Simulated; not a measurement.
Neutral copernicium, configuration [Rn] 5f14 6d10 7s2 (a chosen configuration; the ground configuration is not known). All-electron calculation, Dirac Kohn-Sham, BLYP, spin-unpolarised, spherical densities, finite nucleus; Fermi nuclear charge, rms radius 6.07 fm (estimated from 0.836 A^(1/3) + 0.57 fm). Program: a radial shooting solver on a logarithmic mesh with Libxc functionals.

X-ray form factor f0, the Fourier transform of the density (f0(0) = 112):

sin(theta)/lambda (1/angstrom),f0 (electrons)
0.05,110.588
0.1,106.817
0.15,101.699
0.2,96.152
0.25,90.721
0.3,85.631
0.4,76.634
0.5,69.030
0.6,62.555
0.8,52.267
1,44.705
1.25,37.881
1.5,32.806
2,25.021

Time and hardware: the calculation behind this needed 0.11 s of wall time on one thread (processor not recorded).
